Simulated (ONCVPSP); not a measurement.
**Building the ONCV potential for Np (Z = 93) (PBE, scalar-relativistic).**

Input for ONCVPSP 4.0.1:

```
# ATOM AND REFERENCE CONFIGURATION
# atsym  z   nc   nv     iexc    psfile
  Np 93.00   13    5        4      upf
#
#   n    l    f
    1    0    2.00
    2    0    2.00
    2    1    6.00
    3    0    2.00
    3    1    6.00
    3    2   10.00
    4    0    2.00
    4    1    6.00
    4    2   10.00
    4    3   14.00
    5    0    2.00
    5    1    6.00
    5    2   10.00
    5    3    4.00
    6    0    2.00
    6    1    6.00
    6    2    2.00
    7    0    1.00
#
# PSEUDOPOTENTIAL AND OPTIMIZATION
# lmax
    3
#
#   l,   rc,      ep,       ncon, nbas, qcut
    0    2.30    0.00    3    6    4.70
    1    2.10    0.00    3    6    4.00
    2    2.65    0.00    5    9    4.00
    3    1.90    0.00    5    9    9.20
#
# LOCAL POTENTIAL
# lloc, lpopt,  rc(5),   dvloc0
    4    5    1.30    3.00
#
# VANDERBILT-KLEINMAN-BYLANDER PROJECTORs
# l, nproj, debl
    0    2    1.70
    1    2    2.00
    2    2    2.50
    3    2    0.60
#
# MODEL CORE CHARGE
# icmod, fcfact, rcfact
    3    1.75    1.45
#
# LOG DERIVATIVE ANALYSIS
# epsh1, epsh2, depsh
   -3.00    5.00    0.02
#
# OUTPUT GRID
# rlmax, drl
    6.00    0.01
#
# TEST CONFIGURATIONS
# ncnf
    4
# nvcnf
#   n    l    f
    5
    5    3    4.00
    6    0    2.00
    6    1    6.00
    6    2    1.00
    7    0    2.00
#
    5
    5    3    4.00
    6    0    2.00
    6    1    6.00
    6    2    1.00
    7    0    1.00
#
    5
    5    3    4.00
    6    0    2.00
    6    1    6.00
    6    2    1.00
    7    0    0.00
#
    5
    5    3    3.00
    6    0    2.00
    6    1    6.00
    6    2    2.00
    7    0    2.00
#
```

Command:

```bash
oncvpsp.x < Np.dat > Np.out
```

Resulting log (shortened: citation, most of the input echo, consistency checks and plot data are left out):

```
ONCVPSP  (Optimized Norm-Conservinng Vanderbilt PSeudopotential)
scalar-relativistic version 4.0.1

#   n    l    f        energy (Ha)
    1    0    2.00    -4.3816033E+03
    2    0    2.00    -8.2264329E+02
    2    1    6.00    -6.8026704E+02
    3    0    2.00    -2.0845690E+02
    3    1    6.00    -1.6906583E+02
    3    2   10.00    -1.3560742E+02
    4    0    2.00    -5.3484416E+01
    4    1    6.00    -4.0631308E+01
    4    2   10.00    -2.7937398E+01
    4    3   14.00    -1.4554386E+01
    5    0    2.00    -1.1951733E+01
    5    1    6.00    -7.9591586E+00
    5    2   10.00    -3.8165662E+00
    5    3    4.00    -1.2776463E-01
    6    0    2.00    -1.8045968E+00
    6    1    6.00    -8.5336710E-01
    6    2    2.00    -6.6987756E-02
    7    0    1.00    -1.4676779E-01

Reference configufation results
  iterations    29
  all-electron total energy (Ha)   -2.87672472D+04

Begin loop to  construct optimized pseudo wave functions
and semi-local pseudopoentials for all angular momenta

Calculating optimized projector #   1

 for l=   0

    Fraction of norm inside rc  0.955662
    Optimizing pswf for qcut=   4.70 a_B^-1,  ecut=  11.06 Ha
    Residual kinetic energy error=  2.02D-05 Ha

    Energy error per electron        Cutoff
         Ha          eV             Ha
         0.01000     0.27211        5.61
         0.00100     0.02721        8.17
         0.00010     0.00272        9.76
         0.00001     0.00027       18.76

Calculating optimized projector #   2

 for l=   0

    Fraction of norm inside rc  0.069396
    Optimizing pswf for qcut=   4.70 a_B^-1,  ecut=  11.06 Ha
    Residual kinetic energy error=  2.22D-05 Ha

    Energy error per electron        Cutoff
         Ha          eV             Ha
         0.01000     0.27211        2.98
         0.00100     0.02721        7.79
         0.00010     0.00272        9.83
         0.00001     0.00027       14.16

   Wellstate for l =  1  n =  8
     eigenvalue =   1.1466
     asymptotic potential =   1.6466
     half-point radius =  4.8477

Calculating optimized projector #   1

 for l=   1

    Fraction of norm inside rc  0.737617
    Optimizing pswf for qcut=   3.99 a_B^-1,  ecut=   7.97 Ha
    Residual kinetic energy error=  1.05D-03 Ha

    Energy error per electron        Cutoff
         Ha          eV             Ha
         0.01000     0.27211        3.64
         0.00100     0.02721        8.22
         0.00010     0.00272       26.79
         0.00001     0.00027       56.39

Calculating optimized projector #   2

 for l=   1

    Fraction of norm inside rc  0.084229
    Optimizing pswf for qcut=   3.99 a_B^-1,  ecut=   7.97 Ha
    Residual kinetic energy error=  2.04D-03 Ha

    Energy error per electron        Cutoff
         Ha          eV             Ha
         0.01000     0.27211        4.07
         0.00100     0.02721        9.52
         0.00010     0.00272       28.41
         0.00001     0.00027       34.78

   Wellstate for l =  2  n =  9
     eigenvalue =   2.4330
     asymptotic potential =   2.9330
     half-point radius =  5.3713

Calculating optimized projector #   1

 for l=   2

    Fraction of norm inside rc  0.376738
    Optimizing pswf for qcut=   4.00 a_B^-1,  ecut=   7.99 Ha
    Residual kinetic energy error=  3.83D-05 Ha

    Energy error per electron        Cutoff
         Ha          eV             Ha
         0.01000     0.27211        3.39
         0.00100     0.02721        4.71
         0.00010     0.00272        5.92
         0.00001     0.00027       30.67

Calculating optimized projector #   2

 for l=   2

    Fraction of norm inside rc  0.136493
    Optimizing pswf for qcut=   4.00 a_B^-1,  ecut=   7.99 Ha
    Residual kinetic energy error=  3.71D-04 Ha

    Energy error per electron        Cutoff
         Ha          eV             Ha
         0.01000     0.27211        5.07
         0.00100     0.02721        6.03
         0.00010     0.00272       18.11
         0.00001     0.00027       45.24

   Wellstate for l =  3  n =  6
     eigenvalue =   0.4722
     asymptotic potential =   0.9722
     half-point radius =  5.8966

Calculating optimized projector #   1

 for l=   3

    Fraction of norm inside rc  0.807983
    Optimizing pswf for qcut=   9.19 a_B^-1,  ecut=  42.26 Ha
    Residual kinetic energy error=  1.47D-05 Ha

    Energy error per electron        Cutoff
         Ha          eV             Ha
         0.01000     0.27211       29.97
         0.00100     0.02721       35.08
         0.00010     0.00272       38.98
         0.00001     0.00027       46.56

Calculating optimized projector #   2

 for l=   3

    Fraction of norm inside rc  0.063160
    Optimizing pswf for qcut=   9.19 a_B^-1,  ecut=  42.26 Ha
    Residual kinetic energy error=  4.30D-06 Ha

    Energy error per electron        Cutoff
         Ha          eV             Ha
         0.01000     0.27211       25.13
         0.00100     0.02721       31.93
         0.00010     0.00272       36.93
         0.00001     0.00027       41.17

Construct Vanderbilt / Kleinmman-Bylander projectors

B matrix Hermiticity error, ll=   0
   1   2    1.6164E-04

  Orthonormal projector coefficients  9.4820E+00  1.2426E+00

B matrix Hermiticity error, ll=   1
   1   2   -2.1354E-04

  Orthonormal projector coefficients  7.7039E+00  1.2947E+00

B matrix Hermiticity error, ll=   2
   1   2    1.1705E-04

  Orthonormal projector coefficients  5.1250E+00  6.0012E-01

B matrix Hermiticity error, ll=   3
   1   2    7.0418E-05

  Orthonormal projector coefficients -4.2180E+00 -1.4299E+00

Model core correction analysis
  based on d2Exc/dn_idn_j

d2excae - all-electron derivatives

   -1.500117D-02   -1.579137D-02   -1.232649D-02   -4.684592D-03
   -2.605025D-03
   -1.579114D-02   -2.284281D-02   -1.795881D-02   -4.273831D-03
   -1.365526D-03
   -1.232625D-02   -1.795879D-02   -1.968386D-02   -8.670569D-03
   -3.030674D-03
   -4.684353D-03   -4.273710D-03   -8.670374D-03   -1.614060D-02
   -1.707248D-02
   -2.604440D-03   -1.365260D-03   -3.029632D-03   -1.707027D-02
   -2.383264D-02

d2excps - pseudofunction derivatives with no core correction

   -2.984296D-02   -2.644734D-02   -1.841989D-02   -5.448015D-03
   -3.414935D-03
   -2.644653D-02   -3.210592D-02   -1.983123D-02   -4.792273D-03
   -2.349605D-03
   -1.842029D-02   -1.983165D-02   -2.023838D-02   -8.917914D-03
   -3.280473D-03
   -5.447840D-03   -4.792188D-03   -8.917728D-03   -1.616467D-02
   -1.712321D-02
   -3.414442D-03   -2.349619D-03   -3.279421D-03   -1.712101D-02
   -2.393764D-02

rms 2nd derivative error    4.979861E-03

rmatch, rhocmatch    1.1731    5.9600

Teter function model core charge with specified parameters

d2excps - pseudofunction derivatives with core correction

   -2.304831D-02   -2.130157D-02   -1.565547D-02   -5.173562D-03
   -3.036237D-03
   -2.130163D-02   -2.253483D-02   -1.703405D-02   -4.533148D-03
   -1.561896D-03
   -1.565543D-02   -1.703398D-02   -1.868529D-02   -8.733767D-03
   -3.118709D-03
   -5.173339D-03   -4.533027D-03   -8.733574D-03   -1.613028D-02
   -1.710621D-02
   -3.035675D-03   -1.561633D-03   -3.117663D-03   -1.710401D-02
   -2.385403D-02

rms 2nd derivative error    2.462034E-03

Pseudoatom total energy  -61.147515

Diagnostic tests using Vanderbilt-Kleinman-Bylander pseudopotentials
  1 or more projectors used as specified by nproj input data

   l    rcore       rmatch      e in        delta e   norm test  slope test

   0   2.3062653   2.3762885  -1.8045968   0.0000073   0.9999239   0.9999194
   0   2.3062653   2.3762885  -0.1467678   0.0000030   1.0000364   1.0000136

   1   2.1083346   2.1723483  -0.8533671   0.0000515   1.0001006   1.0001840
   1   2.1083346   2.1723483   1.1466329   0.0000035   1.0003634   1.0003634

   2   2.6623233   2.7431572  -0.0669878   0.0000005   1.0000205   1.0000228
   2   2.6623233   2.7431572   2.4330122   0.0000396   1.0002099   1.0002099

   3   1.9044688   1.9622926  -0.1277646  -0.0000008   1.0001708   1.0001681
   3   1.9044688   1.9622926   0.4722354  -0.0000019   1.0003156   1.0003156

 Testing for bound ghosts
   n   l    E NL Schr. Eq   E Basis Diag.   E Cutoff

   1   0       -1.804590       -1.804572     24.27
       0                       -1.613878     24.27  WARNING - GHOST(-)
   2   0       -0.146765       -0.125036     24.27

   2   1       -0.853316       -0.853295     34.85

   3   2       -0.066987       -0.061872     62.40

   4   3       -0.127765       -0.126815    136.20

 Testing for highly-localized positive-energy ghosts
       l    <radius>/rc     E Basis Diag.   E Cutoff

       1        0.404311        2.753707     34.85  WARNING - GHOST(+)

       2        0.888448        5.141440     62.40  WARNING - GHOST(+)

Test configuration 0

   n   l     f        eae           eps        diff
   1   0  2.0000-4381.60332615
   2   0  2.0000 -822.64328596
   2   1  6.0000 -680.26703711
   3   0  2.0000 -208.45690015
   3   1  6.0000 -169.06582658
   3   2 10.0000 -135.60741905
   4   0  2.0000  -53.48441551
   4   1  6.0000  -40.63130789
   4   2 10.0000  -27.93739840
   4   3 14.0000  -14.55438568
   5   0  2.0000  -11.95173276
   5   1  6.0000   -7.95915856
   5   2 10.0000   -3.81656619
   5   3  4.0000   -0.12776463   -0.12776547   -8.42D-07
   6   0  2.0000   -1.80459684   -1.80458958    7.27D-06
   6   1  6.0000   -0.85336710   -0.85331557    5.15D-05
   6   2  2.0000   -0.06698776   -0.06698723    5.24D-07
   7   0  1.0000   -0.14676779   -0.14676477    3.01D-06

    Total energies and differences
      AE_ref= -2.87672472D+04  AE_tst= -2.87672472D+04  dif=  0.00D+00
      PS_ref= -6.11475150D+01  PS_tst= -6.11475150D+01  dif=  2.13D-14
      PSP excitation error= -2.13D-14

Test configuration 1

   n   l     f        eae           eps        diff
   1   0  2.0000-4381.63090390
   2   0  2.0000 -822.67236553
   2   1  6.0000 -680.29612581
   3   0  2.0000 -208.48534622
   3   1  6.0000 -169.09426325
   3   2 10.0000 -135.63601711
   4   0  2.0000  -53.51278466
   4   1  6.0000  -40.65970604
   4   2 10.0000  -27.96584049
   4   3 14.0000  -14.58276134
   5   0  2.0000  -11.98030873
   5   1  6.0000   -7.98796134
   5   2 10.0000   -3.84608723
   5   3  4.0000   -0.15698419   -0.15630427    6.80D-04
   6   0  2.0000   -1.83585275   -1.83418669    1.67D-03
   6   1  6.0000   -0.88170864   -0.88153497    1.74D-04
   6   2  1.0000   -0.08316940   -0.08349413   -3.25D-04
   7   0  2.0000   -0.15818048   -0.15805915    1.21D-04

    Total energies and differences
      AE_ref= -2.87672472D+04  AE_tst= -2.87673246D+04  dif= -7.74D-02
      PS_ref= -6.11475150D+01  PS_tst= -6.12248350D+01  dif= -7.73D-02
      PSP excitation error= -1.16D-04

Test configuration 2

   n   l     f        eae           eps        diff
   1   0  2.0000-4381.85835401
   2   0  2.0000 -822.89883156
   2   1  6.0000 -680.52260873
   3   0  2.0000 -208.71143963
   3   1  6.0000 -169.32035813
   3   2 10.0000 -135.86209176
   4   0  2.0000  -53.73897273
   4   1  6.0000  -40.88589507
   4   2 10.0000  -28.19201030
   4   3 14.0000  -14.80889190
   5   0  2.0000  -12.20643579
   5   1  6.0000   -8.21412861
   5   2 10.0000   -4.07228934
   5   3  4.0000   -0.38282023   -0.38249256    3.28D-04
   6   0  2.0000   -2.06291739   -2.06161630    1.30D-03
   6   1  6.0000   -1.10859206   -1.10831671    2.75D-04
   6   2  1.0000   -0.29015956   -0.29040427   -2.45D-04
   7   0  1.0000   -0.34711395   -0.34700091    1.13D-04

    Total energies and differences
      AE_ref= -2.87672472D+04  AE_tst= -2.87670741D+04  dif=  1.73D-01
      PS_ref= -6.11475150D+01  PS_tst= -6.09742863D+01  dif=  1.73D-01
      PSP excitation error= -1.44D-04

Test configuration 3

   n   l     f        eae           eps        diff
   1   0  2.0000-4382.12256016
   2   0  2.0000 -823.16167157
   2   1  6.0000 -680.78547106
   3   0  2.0000 -208.97361063
   3   1  6.0000 -169.58252759
   3   2 10.0000 -136.12425384
   4   0  2.0000  -54.00122133
   4   1  6.0000  -41.14813707
   4   2 10.0000  -28.45422147
   4   3 14.0000  -15.07103630
   5   0  2.0000  -12.46844415
   5   1  6.0000   -8.47615706
   5   2 10.0000   -4.33432583
   5   3  4.0000   -0.64332015   -0.64348106   -1.61D-04
   6   0  2.0000   -2.32545404   -2.32464949    8.05D-04
   6   1  6.0000   -1.36909392   -1.36868601    4.08D-04
   6   2  1.0000   -0.52595342   -0.52604873   -9.53D-05

    Total energies and differences
      AE_ref= -2.87672472D+04  AE_tst= -2.87666238D+04  dif=  6.23D-01
      PS_ref= -6.11475150D+01  PS_tst= -6.05238141D+01  dif=  6.24D-01
      PSP excitation error= -2.80D-04

Test configuration 4

   n   l     f        eae           eps        diff
   1   0  2.0000-4381.79307865
   2   0  2.0000 -822.84347135
   2   1  6.0000 -680.46652527
   3   0  2.0000 -208.66905321
   3   1  6.0000 -169.27793304
   3   2 10.0000 -135.81900948
   4   0  2.0000  -53.69416685
   4   1  6.0000  -40.84058581
   4   2 10.0000  -28.14664546
   4   3 14.0000  -14.76492270
   5   0  2.0000  -12.15764772
   5   1  6.0000   -8.16083556
   5   2 10.0000   -4.00903842
   5   3  3.0000   -0.27501500   -0.27007801    4.94D-03
   6   0  2.0000   -1.94209270   -1.94737092   -5.28D-03
   6   1  6.0000   -0.96071060   -0.96265571   -1.95D-03
   6   2  2.0000   -0.11270230   -0.11219746    5.05D-04
   7   0  2.0000   -0.17185856   -0.17220109   -3.43D-04

    Total energies and differences
      AE_ref= -2.87672472D+04  AE_tst= -2.87672054D+04  dif=  4.18D-02
      PS_ref= -6.11475150D+01  PS_tst= -6.11100287D+01  dif=  3.75D-02
      PSP excitation error=  4.28D-03
```

Note: ghosts flagged at negative energy: s at -43.9 eV; GHOST(+) flagged for p at 74.9 eV, d at 139.9 eV. A true bound ghost makes a file unfit for plane-wave use.

The run took about 7.6 s on one core of a shared server CPU.
